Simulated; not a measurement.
C4H7FSi can be A, `C=C1CC1(F)[SiH3]`, or B, `CC(F)C1=C[SiH2]1`.

Calculated with an electronic-structure code (gas phase, PBE0-D4/def2-TZVP geometries, no zero-point term in ΔE). CCSD(T)/CBS adds triple-zeta CCSD(T) − MP2 to the extrapolated MP2 energy (def2 sets, frozen cores). DFT in def2-TZVPP. One conformer a species, not always the lowest.

Which is lower in electronic energy at CCSD(T)/CBS, and by how much? (Estimate.)

The program gave: B, by 50.4 kJ/mol.

Give E(B) − E(A) in kJ/mol with ωB97M-V, B2PLYP, HF/def2-TZVPP, CCSD/def2-TZVPP, MP2/def2-TZVPP, r2SCAN-D4, PBE0-D4. (An estimate is asked.)

The calculation gave: ωB97M-V -46.8, B2PLYP -46.0, HF/def2-TZVPP -46.8, CCSD/def2-TZVPP -48.5, MP2/def2-TZVPP -53.5, r2SCAN-D4 -43.9, PBE0-D4 -42.8. None reverses the order clearly.

Largest T1 diagnostic: 0.012.

From PBE to PBE0 (25 % exact exchange), in def2-TZVPP and without D4, E(B) − E(A) moves by −5.3 kJ/mol.

Wall-clock times of runs on species here: CCSD(T)/def2-TZVPP single point (2 runs), 8.1 to 14 min each. They ran on 4 threads of Arm Neoverse V2 or Intel Xeon Platinum 8488C. Shared hosts; development build.
